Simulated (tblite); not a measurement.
Species: C5H8ClSi (doublet state).
SMILES with atom numbers: `[H]/[C:1]=[C:2]1/[CH2:3][C@H:4]([CH2:5][Cl:6])[SiH2:7]1` (hydrogens: H8 on C1; H9, H10 on C3; H11 on C4; H12, H13 on C5; H14, H15 on Si7)
Bond orders are those of one Lewis drawing.

Computed with GFN2-xTB (tblite), gas phase: L-BFGS steps from a force-field or distance-geometry start until the largest atomic force falls under 0.01 eV/Å.

Step 15: E = -568.9564 eV
```
atom  x, y, z in Å  |  force x, y, z in eV/Å
C1      2.8054   -0.2602   -0.5089    0.186  -0.043   0.031
C2      1.6354    0.1627   -0.2482   -0.200   0.038   0.109
C3      0.3023    0.0714   -1.0029    0.005  -0.015  -0.069
C4     -0.5283   -0.4296    0.1857    0.051  -0.118  -0.133
C5     -2.0286   -0.3001    0.0798    0.076  -0.076  -0.020
Cl6    -2.5616    1.3990    0.1043    0.005   0.021   0.011
Si7     0.6280    0.5570    1.3572    0.036   0.025  -0.006
H8      3.4635   -0.7101   -1.2092    0.045   0.134   0.010
H9      0.3589   -0.5608   -1.8864   -0.117  -0.137  -0.017
H10    -0.0292    1.0647   -1.2950    0.014   0.102  -0.103
H11    -0.3229   -1.4964    0.2844   -0.036  -0.164   0.116
H12    -2.3755   -0.7269   -0.8679   -0.075   0.066   0.113
H13    -2.5156   -0.8066    0.9182   -0.027   0.112  -0.096
H14     0.2502    1.9560    1.3652   -0.020   0.229   0.024
H15     0.9136    0.0880    2.7019    0.057  -0.173   0.028
```

Step 16: E = -568.9669 eV
```
atom  x, y, z in Å  |  force x, y, z in eV/Å
C1      2.8075   -0.2548   -0.5116    0.193   0.005   0.081
C2      1.6348    0.1583   -0.2501   -0.199   0.060   0.091
C3      0.3078    0.0622   -1.0114   -0.136  -0.053  -0.014
C4     -0.5308   -0.4203    0.1829   -0.013  -0.133  -0.134
C5     -2.0342   -0.2947    0.0807    0.089  -0.031  -0.029
Cl6    -2.5833    1.4051    0.1042    0.059  -0.067   0.010
Si7     0.6273    0.5609    1.3587    0.046  -0.046  -0.090
H8      3.4830   -0.6861   -1.2034    0.072   0.085  -0.027
H9      0.3536   -0.5886   -1.8840   -0.069  -0.086   0.025
H10    -0.0187    1.0519   -1.3212    0.018   0.097  -0.090
H11    -0.3365   -1.4900    0.2880   -0.003  -0.123   0.124
H12    -2.3789   -0.7236   -0.8688   -0.081   0.081   0.187
H13    -2.5136   -0.8017    0.9265   -0.009   0.144  -0.186
H14     0.2591    1.9608    1.3946   -0.028   0.242   0.002
H15     0.9184    0.0688    2.6931    0.060  -0.174   0.049
```

Step 17: E = -568.9786 eV
```
atom  x, y, z in Å  |  force x, y, z in eV/Å
C1      2.8106   -0.2484   -0.5097    0.134   0.078   0.115
C2      1.6317    0.1514   -0.2504   -0.103   0.063   0.015
C3      0.3115    0.0496   -1.0222   -0.233  -0.082   0.044
C4     -0.5337   -0.4131    0.1772   -0.069  -0.114  -0.069
C5     -2.0384   -0.2886    0.0814    0.076   0.040  -0.034
Cl6    -2.6031    1.4116    0.1045    0.116  -0.136   0.007
Si7     0.6249    0.5666    1.3581    0.036  -0.079  -0.123
H8      3.5050   -0.6532   -1.1971    0.072   0.040  -0.036
H9      0.3436   -0.6226   -1.8816   -0.003  -0.015   0.061
H10    -0.0052    1.0379   -1.3512    0.019   0.041  -0.065
H11    -0.3512   -1.4857    0.2945    0.033  -0.058   0.112
H12    -2.3836   -0.7183   -0.8672   -0.104   0.070   0.201
H13    -2.5105   -0.7932    0.9337   -0.008   0.145  -0.231
H14     0.2686    1.9719    1.4280   -0.014   0.153  -0.025
H15     0.9253    0.0421    2.6801    0.049  -0.147   0.028
```

Step 18: E = -568.9880 eV
```
atom  x, y, z in Å  |  force x, y, z in eV/Å
C1      2.8135   -0.2429   -0.5024    0.047   0.144   0.104
C2      1.6274    0.1447   -0.2495    0.016   0.049  -0.075
C3      0.3103    0.0375   -1.0307   -0.205  -0.072   0.080
C4     -0.5364   -0.4116    0.1713   -0.077  -0.063   0.034
C5     -2.0392   -0.2835    0.0813    0.038   0.086  -0.034
Cl6    -2.6108    1.4153    0.1052    0.144  -0.126   0.003
Si7     0.6208    0.5722    1.3550    0.022  -0.074  -0.087
H8      3.5207   -0.6227   -1.1922    0.042   0.013  -0.012
H9      0.3322   -0.6490   -1.8799    0.050   0.027   0.065
H10     0.0063    1.0274   -1.3730    0.003  -0.030  -0.038
H11    -0.3606   -1.4855    0.3019    0.050  -0.005   0.087
H12    -2.3885   -0.7125   -0.8632   -0.133   0.033   0.137
H13    -2.5073   -0.7836    0.9360   -0.034   0.104  -0.192
H14     0.2752    1.9853    1.4520    0.010   0.009  -0.048
H15     0.9319    0.0171    2.6663    0.026  -0.096  -0.025
```

Task: Estimate the geometry and energy of step 19. (The exact step hangs on the optimiser's Hessian estimate; all steps are aligned on step 18, rigid shifts and turns removed.)

Result: E = -568.9941 eV, largest force 0.182 eV/Å
```
atom  x, y, z in Å  |  force x, y, z in eV/Å
C1      2.8157   -0.2390   -0.4938   -0.009   0.172   0.060
C2      1.6242    0.1413   -0.2490    0.073   0.036  -0.114
C3      0.3057    0.0302   -1.0335   -0.085  -0.036   0.076
C4     -0.5381   -0.4149    0.1685   -0.043  -0.011   0.107
C5     -2.0372   -0.2806    0.0804   -0.006   0.080  -0.026
Cl6    -2.6060    1.4152    0.1058    0.135  -0.045  -0.001
Si7     0.6174    0.5752    1.3514    0.016  -0.053  -0.031
H8      3.5258   -0.6056   -1.1900    0.011   0.007   0.021
H9      0.3248   -0.6598   -1.8791    0.070   0.022   0.044
H10     0.0118    1.0227   -1.3808   -0.023  -0.077  -0.017
H11    -0.3623   -1.4883    0.3077    0.043   0.019   0.064
H12    -2.3933   -0.7086   -0.8587   -0.145  -0.005   0.039
H13    -2.5060   -0.7763    0.9330   -0.071   0.046  -0.096
H14     0.2774    1.9943    1.4594    0.027  -0.100  -0.059
H15     0.9358    0.0025    2.6568    0.007  -0.055  -0.066
```

The energy changes by -0.0061 eV. The first-order estimate −F·Δx gives -0.0087 eV and the mean of the old and new forces, exact on a quadratic surface, -0.0061 eV. The step makes an angle of 65° with the force vector and moves no atom by more than 0.018 Å.

The cost below is that of the whole relaxation. On an Arm Neoverse V1 with one thread, shared host with 32 logical CPUs at a one-minute load of 16, this took 0.74 s.
